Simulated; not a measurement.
Problem. All-electron atom: Fr2+ in [Xe] 4f14 5d9 6s2 6p6 (not the ground configuration). Method: Dirac Kohn-Sham, PBEsol, spin-unpolarised, spherical densities, point nucleus; open shells fill j = l - 1/2 first; computed with a radial shooting solver on a logarithmic mesh with Libxc functionals. Some entries of the table are withheld. Estimate them.

orbital  occ.  eigenvalue (Ry)  <r> (bohr)  <1/r> (bohr^-1)
1s1/2       2        -7438.196     0.01479            111.6
2s1/2       2        -1360.782     0.06146            27.88
2p1/2       2        -1309.597     0.05011            27.79
2p3/2       4        -1095.813     0.05967            21.36
3s1/2       2        -336.8861      0.1598            10.19
3p1/2       2              (1)      0.1506            10.09
3p3/2       4              (2)      0.1679            8.396
3d3/2       4        -227.8648         (3)            8.300
3d5/2       6        -217.7576         (4)            7.940
4s1/2       2        -82.76338      0.3500            4.350
4p1/2       2        -72.52834         (5)            4.238
4p3/2       4        -60.24642         (6)            3.654
4d3/2       4        -43.75586      0.3850            3.467
4d5/2       6        -41.47123      0.3960            3.341
4f5/2       6        -19.90399      0.3942            3.045
4f7/2       8        -19.34332      0.3999            2.997
5s1/2       2        -17.89072      0.7483            1.882
5p1/2       2        -14.11992      0.7860            1.768
5p3/2       4        -11.45253      0.8670            1.555
5d3/2       4         -5.99129       1.003            1.319
5d5/2       5         -5.61309       1.033            1.273
6s1/2       2         -3.38275       1.703           0.7726
6p1/2       2         -2.37592       1.929           0.6741
6p3/2       4         -1.97211       2.157           0.5931
7s1/2       0         -0.90395       3.977           0.3194
6d3/2       0         -0.86952       3.140           0.4014
6d5/2       0         -0.83774       3.240           0.3883
5f5/2       0         -0.62830       2.276           0.6071
5f7/2       0         -0.60851       2.351           0.5880

Solution. 
(1) 3p1/2 eigenvalue (Ry): -313.7203
(2) 3p3/2 eigenvalue (Ry): -265.2102
(3) 3d3/2 <r> (bohr): 0.1453
(4) 3d5/2 <r> (bohr): 0.1505
(5) 4p1/2 <r> (bohr): 0.3495
(6) 4p3/2 <r> (bohr): 0.3850

The run behind this needed 0.25 s on one thread (processor not recorded).
